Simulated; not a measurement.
Cost and result for the atomization energy of CH₆FGaOSi (11 atoms, 9 bonds).

```xyz
11

C     0.768    0.829    0.936
Si    0.799    0.283   -0.829
F     0.782   -1.329   -0.904
Ga   -3.328   -0.974   -0.563
O    -1.850   -1.293    0.441
H     0.766    1.921    0.992
H    -0.133    0.449    1.421
H     1.645    0.464    1.476
H     2.039    0.711   -1.527
H    -0.380    0.768   -1.593
H    -1.107   -1.830    0.151
```

The species carries charge 0 and has multiplicity 1. Correlated methods include outer-core shells of Ga, which these sets cover unevenly. Scalar relativity is left out up to krypton. The bonds changed during the relaxation, so this is another structure than the one it started from. All single points use the PBE0-D4/def2-TZVP geometry. It is one conformer, not always the lowest. Program: an electronic-structure code. All runs use 4 threads of an Intel Xeon on a shared host. Times are those of one run each, without the atoms' runs, and a repeat can differ threefold. Electronic energies, without spin–orbit coupling; frozen cores. CCSD(T)/CBS adds CCSD(T) − MP2 in def2-TZVPP to the MP2 limit, and its time is that of the two runs behind it. T1 = 0.014. With those shells the extrapolation isn't a true limit. B3LYP takes the VWN-RPA correlation (the form of Gaussian; ORCA's B3LYP/G).

CCSD(T)/CBS is a level of theory with its own doubt, some kJ/mol a heavy atom from the limit and from the frozen cores, so smaller differences don't rank the functionals.

```
                             level  functions  wall time
   PBE-D4/def2-TZVPP (with forces)        267       11 s
r2SCAN-D4/def2-TZVPP (with forces)        267       14 s
                PBE0-D4/def2-TZVPP        267       16 s
 B3LYP-D4/def2-TZVPP (with forces)        267       17 s
                 B2PLYP/def2-TZVPP        267       19 s
                ωB97X-V/def2-TZVPP        267       21 s
  ωB97M-V/def2-TZVPP (with forces)        267       28 s
                    MP2/def2-QZVPP        510       82 s
                CCSD(T)/def2-TZVPP        267    6.7 min
                 CCSD(T)/CBS(def2)          –    8.1 min
```

Task: What atomization energy does each give, and how far from CCSD(T)/CBS? (Estimate.)

Result: the program gave:
```json
{"level": "PBE-D4/def2-TZVPP (with forces)", "atomization (kJ/mol)": "3834.9", "difference from CCSD(T)/CBS": "1.9", "per bond": "0.2"}
{"level": "r2SCAN-D4/def2-TZVPP (with forces)", "atomization (kJ/mol)": "3810.9", "difference from CCSD(T)/CBS": "-22.1", "per bond": "-2.5"}
{"level": "PBE0-D4/def2-TZVPP", "atomization (kJ/mol)": "3766.9", "difference from CCSD(T)/CBS": "-66.1", "per bond": "-7.3"}
{"level": "B3LYP-D4/def2-TZVPP (with forces)", "atomization (kJ/mol)": "3803.9", "difference from CCSD(T)/CBS": "-29.1", "per bond": "-3.2"}
{"level": "B2PLYP/def2-TZVPP", "atomization (kJ/mol)": "3771.8", "difference from CCSD(T)/CBS": "-61.2", "per bond": "-6.8"}
{"level": "ωB97X-V/def2-TZVPP", "atomization (kJ/mol)": "3818.4", "difference from CCSD(T)/CBS": "-14.6", "per bond": "-1.6"}
{"level": "ωB97M-V/def2-TZVPP (with forces)", "atomization (kJ/mol)": "3816.9", "difference from CCSD(T)/CBS": "-16.1", "per bond": "-1.8"}
{"level": "MP2/def2-QZVPP", "atomization (kJ/mol)": "3849.3", "difference from CCSD(T)/CBS": "16.3", "per bond": "1.8"}
{"level": "CCSD(T)/def2-TZVPP", "atomization (kJ/mol)": "3730.7", "difference from CCSD(T)/CBS": "-102.3", "per bond": "-11.4"}
{"level": "CCSD(T)/CBS(def2)", "atomization (kJ/mol)": "3833.0", "difference from CCSD(T)/CBS": "0.0", "per bond": "0.0"}
```

The D4 term adds +36.2 kJ/mol with B3LYP and +19.6 kJ/mol with PBE0; it sums over pairs of atoms, weighted by their polarisabilities, and B3LYP, whose exchange is more repulsive, gets the larger term. From PBE to PBE0 (25 % exact exchange), in def2-TZVPP and without D4, the atomization energy moves by −65.0 kJ/mol: exact exchange takes away binding that semilocal exchange gives to molecules. In def2-TZVPP, CCSD(T) changes the Hartree–Fock value by +917.3 kJ/mol (the triples alone add +48.8 kJ/mol) and MP2 changes it by +974.8 kJ/mol; breaking electron pairs costs correlation energy, which Hartree–Fock lacks.
